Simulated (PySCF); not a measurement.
Compound: C₅H₁₃NSi.
InChI=1S/C5H13NSi/c1-5-3-7(4-5)6-2/h5-7H,3-4H2,1-2H3/t5-,7+

Torsions of this conformer, `[CH3:1][NH:2][Si@H:3]1[CH2:4][C@@H:5]([CH3:6])[CH2:7]1`: C1–N2–Si3–C4 176°.

The closed-shell ground state was solved at several levels (PySCF, density fitting, gas phase, non-relativistic). Isolated species at its GFN2-xTB geometry (one conformer only).

```
          level  basis functions  HOMO (eV)  LUMO (eV)  gap (eV)  dipole (D)
B3LYP/def2-SVPD              248      -6.32       0.32      6.64        1.00
  PBE0/pcSseg-1              191      -6.50       1.07      7.57        1.19
```

(1) What might PBE0/def2-SVPD (248 basis functions) give for the same quantities?

(2) Over all these levels, which gives the widest orbital gap and which the narrowest?

(3) How far do the dipole and the HOMO energy spread over the levels?

Answers

(1) HOMO -6.53 eV, LUMO 0.60 eV, gap 7.13 eV, dipole 1.00 D.

(2) PBE0/pcSseg-1 (global hybrid, 25 % exact exchange) has the widest, 7.57 eV, and B3LYP/def2-SVPD (global hybrid, 20 % exact exchange) the narrowest, 6.64 eV. Functional and basis both differ between the two, so the spread mixes both effects.

(3) The dipole runs from 1.00 to 1.19 D (mean 1.06 D) and the HOMO from -6.53 to -6.32 eV.

Wall time of the runs with 20 atoms in the input: PBE0/pcSseg-1 NMR shielding, 45 s on one thread of Arm Neoverse N1; TDDFT B3LYP/def2-SVPD, 55 s on one thread of Arm Neoverse V2; TDDFT PBE0/def2-SVPD, 76 s on one thread of Arm Neoverse N1. Each time covers all that its run computed. The hosts were shared with other jobs, which can slow a run.
